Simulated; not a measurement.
`C#[C][Hf]([F])([C]#C)[C]#C`, relaxed with RKS PBE0-D4/def2-TZVP in the Gaussian-basis code of the program from a GFN2-xTB geometry. The force threshold is 0.005 eV/Å; the program also tests the step.

Charge 0, multiplicity 1. Hf: def2 effective core potential.

Start:

```xyz
11

C     0.044    1.016    3.208
C    -0.102    0.593    2.085
Hf   -0.432   -0.202    0.019
F    -2.198   -1.016    0.100
C    -0.627    1.381   -1.550
C    -0.762    2.233   -2.397
C     0.921   -1.894   -0.545
C     1.626   -2.826   -0.851
H     0.169    1.385    4.190
H    -0.881    2.973   -3.141
H     2.241   -3.643   -1.118
```

```csv
step,energy (eV),largest force (eV/Å),largest move (Å)
1,-10284.5402,1.683,0.000
2,-10284.6841,1.101,0.194
3,-10284.7696,0.125,0.046
4,-10284.7738,0.045,0.066
5,-10284.7741,0.029,0.018
6,-10284.7742,0.010,0.017
7,-10284.7742,0.002,0.001
```

End:

```xyz
11

C     0.109    0.993    3.056
C    -0.179    0.523    1.973
Hf   -0.672   -0.309    0.030
F    -2.385   -1.096    0.106
C    -0.673    1.269   -1.461
C    -0.661    2.155   -2.292
C     0.788   -1.821   -0.509
C     1.615   -2.659   -0.811
H     0.364    1.407    4.006
H    -0.649    2.933   -3.022
H     2.343   -3.394   -1.075
```

It took 55 s on 4 threads of an Arm Neoverse V1 on a shared host, with 0.93 GiB of host memory at the peak.
